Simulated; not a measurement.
Relaxation of Ti(C5H4CCH)Cl3 (C7H5Cl3Ti) with RKS PBE0-D4/def2-SVP.

```sh
$ dft run in.yaml --threads 4 --pin off --events-out ev --progress --plain --max-ram 6963MiB
```

```yaml
crystal:
  periodic: [false, false, false]
  atoms:
    - {symbol: Ti, position_ang: [-0.228840, 0.492960, -1.313650]}
    - {symbol: C, position_ang: [0.276660, -0.574080, 0.631110]}
    - {symbol: C, position_ang: [0.893690, -1.845300, 0.645430]}
    - {symbol: C, position_ang: [1.414360, -2.927230, 0.702060]}
    - {symbol: C, position_ang: [-1.126990, -0.321890, 0.636460]}
    - {symbol: C, position_ang: [-1.315380, 1.074950, 0.653380]}
    - {symbol: C, position_ang: [-0.040630, 1.695800, 0.661280]}
    - {symbol: C, position_ang: [0.943160, 0.685900, 0.654150]}
    - {symbol: H, position_ang: [1.875910, -3.869280, 0.724590]}
    - {symbol: H, position_ang: [-1.897500, -1.078080, 0.730380]}
    - {symbol: H, position_ang: [-2.265610, 1.584530, 0.756610]}
    - {symbol: H, position_ang: [0.142860, 2.757860, 0.771240]}
    - {symbol: H, position_ang: [2.012140, 0.825890, 0.763650]}
    - {symbol: Cl, position_ang: [1.651840, 0.477070, -2.336340]}
    - {symbol: Cl, position_ang: [-1.155060, 2.139990, -2.327310]}
    - {symbol: Cl, position_ang: [-1.180600, -1.119090, -2.353050]}
basis:
  gaussian: {orbitals: def2-SVP}
hamiltonian: {xc: pbe0, dispersion: d4}
scf: {lower_state_search: "off"}
output: {orbitals: {seedname: orbitals}}
relax: {f_tol: 0.03, max_steps: 70}
```

Run time 57 s (4 threads of Arm Neoverse V2 on a shared host), peak host memory 0.85 GiB.

Positions (Å) and forces (eV/Å) at steps 1, 2, 3, 4, 5, 7, 8 of 8:

```xyz
16
step=1 energy=-67981.6459 eV
Ti   -0.229    0.493   -1.314   -0.086    0.158   -0.894
C     0.277   -0.574    0.631   -0.056    0.125    0.535
C     0.894   -1.845    0.645   -0.359    0.740   -0.120
C     1.414   -2.927    0.702    0.020   -0.005   -0.052
C    -1.127   -0.322    0.636    0.063    0.188    0.573
C    -1.315    1.075    0.653    0.210   -0.178    0.567
C    -0.041    1.696    0.661   -0.009   -0.282    0.577
C     0.943    0.686    0.654   -0.185    0.040    0.560
H     1.876   -3.869    0.725    0.472   -0.989    0.046
H    -1.897   -1.078    0.730   -0.112   -0.138   -0.326
H    -2.266    1.585    0.757   -0.202    0.114   -0.322
H     0.143    2.758    0.771    0.038    0.228   -0.319
H     2.012    0.826    0.764    0.180    0.006   -0.324
Cl    1.652    0.477   -2.336    1.155   -0.006   -0.168
Cl   -1.155    2.140   -2.327   -0.543    0.979   -0.166
Cl   -1.181   -1.119   -2.353   -0.588   -0.980   -0.167
16
step=2 energy=-67981.9721 eV
Ti   -0.231    0.495   -1.333   -0.030    0.043    0.281
C     0.275   -0.572    0.702    0.081   -0.141   -0.186
C     0.895   -1.847    0.657    0.068   -0.151    0.081
C     1.422   -2.940    0.669   -0.123    0.297   -0.064
C    -1.128   -0.319    0.682   -0.367   -0.252    0.033
C    -1.316    1.076    0.693   -0.532    0.213   -0.215
C    -0.042    1.696    0.702    0.152    0.557   -0.234
C     0.940    0.688    0.699    0.426    0.109    0.047
H     1.893   -3.901    0.657    0.074   -0.170    0.002
H    -1.912   -1.086    0.617    0.295    0.255    0.087
H    -2.284    1.598    0.614    0.423   -0.233    0.080
H     0.144    2.780    0.630   -0.078   -0.468    0.071
H     2.028    0.833    0.649   -0.392   -0.075    0.087
Cl    1.793    0.477   -2.208   -0.094   -0.008   -0.022
Cl   -1.219    2.261   -2.208    0.042   -0.060   -0.033
Cl   -1.258   -1.240   -2.223    0.054    0.085   -0.016
16
step=3 energy=-67981.9935 eV
Ti   -0.232    0.497   -1.326   -0.007    0.023    0.008
C     0.275   -0.572    0.693    0.017   -0.017    0.062
C     0.896   -1.847    0.652    0.009   -0.031    0.079
C     1.423   -2.939    0.662   -0.003    0.047   -0.064
C    -1.129   -0.318    0.691   -0.113   -0.008   -0.032
C    -1.318    1.078    0.679   -0.135   -0.038   -0.027
C    -0.043    1.699    0.686    0.105    0.085   -0.019
C     0.939    0.689    0.709    0.077    0.068   -0.039
H     1.895   -3.904    0.649    0.009   -0.034    0.003
H    -1.906   -1.081    0.657    0.062    0.042   -0.012
H    -2.278    1.593    0.617    0.074   -0.043    0.008
H     0.143    2.773    0.629   -0.013   -0.083    0.010
H     2.019    0.832    0.691   -0.074   -0.021   -0.016
Cl    1.777    0.475   -2.224   -0.018   -0.003    0.023
Cl   -1.211    2.252   -2.227    0.007   -0.005   -0.004
Cl   -1.250   -1.226   -2.238    0.003    0.018    0.021
16
step=4 energy=-67981.9951 eV
Ti   -0.232    0.498   -1.322   -0.011    0.025   -0.009
C     0.275   -0.572    0.702    0.006   -0.006   -0.026
C     0.896   -1.847    0.657   -0.009    0.004    0.074
C     1.423   -2.938    0.660    0.022   -0.010   -0.057
C    -1.130   -0.318    0.691    0.001    0.032    0.018
C    -1.319    1.077    0.678    0.004   -0.038   -0.007
C    -0.043    1.699    0.685    0.026   -0.024   -0.009
C     0.940    0.690    0.707   -0.028    0.016    0.019
H     1.895   -3.904    0.641   -0.007    0.002    0.005
H    -1.904   -1.080    0.651   -0.002   -0.015    0.000
H    -2.277    1.591    0.615   -0.018    0.011   -0.003
H     0.143    2.770    0.628    0.001    0.021   -0.003
H     2.017    0.831    0.684    0.012   -0.005    0.001
Cl    1.776    0.473   -2.216    0.013   -0.006    0.001
Cl   -1.207    2.251   -2.230    0.002    0.005   -0.004
Cl   -1.252   -1.224   -2.230   -0.010   -0.011    0.001
16
step=5 energy=-67981.9955 eV
Ti   -0.232    0.498   -1.321   -0.005    0.012   -0.003
C     0.275   -0.571    0.706    0.002   -0.001   -0.028
C     0.897   -1.846    0.659   -0.006   -0.002    0.069
C     1.424   -2.937    0.655    0.016   -0.002   -0.051
C    -1.130   -0.317    0.693    0.012    0.022    0.007
C    -1.320    1.077    0.676    0.014   -0.022   -0.002
C    -0.044    1.700    0.683    0.007   -0.023   -0.003
C     0.939    0.691    0.710   -0.027    0.006    0.006
H     1.896   -3.903    0.632   -0.008    0.007    0.005
H    -1.904   -1.080    0.654   -0.009   -0.015    0.002
H    -2.277    1.591    0.610   -0.018    0.011    0.000
H     0.142    2.771    0.623    0.001    0.020    0.000
H     2.016    0.832    0.687    0.017   -0.001    0.002
Cl    1.778    0.469   -2.211    0.006   -0.006    0.000
Cl   -1.204    2.251   -2.231    0.004    0.000   -0.003
Cl   -1.255   -1.225   -2.226   -0.006   -0.005   -0.001
16
step=7 energy=-67981.9892 eV rejected
Ti   -0.230    0.492   -1.317   -0.016    0.034   -0.012
C     0.277   -0.571    0.708   -0.095    0.021    0.042
C     0.901   -1.847    0.657   -0.070    0.148    0.046
C     1.431   -2.936    0.635    0.022   -0.029   -0.023
C    -1.124   -0.309    0.701   -0.322   -0.287   -0.026
C    -1.329    1.080    0.676    0.352    0.178    0.007
C    -0.047    1.707    0.684   -0.356   -0.108   -0.015
C     0.926    0.694    0.717    0.445    0.127   -0.009
H     1.903   -3.902    0.603   -0.001   -0.003    0.000
H    -1.897   -1.072    0.666   -0.023   -0.039   -0.008
H    -2.285    1.595    0.607   -0.027   -0.038    0.003
H     0.133    2.778    0.622    0.048    0.002    0.003
H     2.004    0.837    0.696    0.040    0.007   -0.004
Cl    1.782    0.434   -2.199    0.018    0.004   -0.005
Cl   -1.185    2.249   -2.240    0.007   -0.004    0.005
Cl   -1.259   -1.229   -2.215   -0.021   -0.013   -0.005
16
step=8 energy=-67981.9964 eV
Ti   -0.230    0.490   -1.317   -0.009    0.017   -0.009
C     0.273   -0.567    0.712    0.003   -0.004   -0.002
C     0.897   -1.841    0.663    0.006   -0.016    0.024
C     1.428   -2.930    0.637   -0.001    0.014   -0.016
C    -1.132   -0.315    0.699    0.004    0.000    0.005
C    -1.324    1.079    0.677    0.004    0.001   -0.005
C    -0.048    1.703    0.684   -0.004   -0.003   -0.004
C     0.936    0.697    0.715   -0.002   -0.002    0.005
H     1.900   -3.895    0.603    0.000   -0.002    0.002
H    -1.905   -1.080    0.661    0.003   -0.004    0.002
H    -2.282    1.591    0.609   -0.004    0.001   -0.002
H     0.136    2.775    0.622   -0.001    0.003   -0.002
H     2.014    0.838    0.693    0.001   -0.003    0.002
Cl    1.783    0.436   -2.201    0.003    0.001    0.001
Cl   -1.184    2.248   -2.238    0.007   -0.005    0.000
Cl   -1.262   -1.229   -2.217   -0.009    0.001    0.001
```
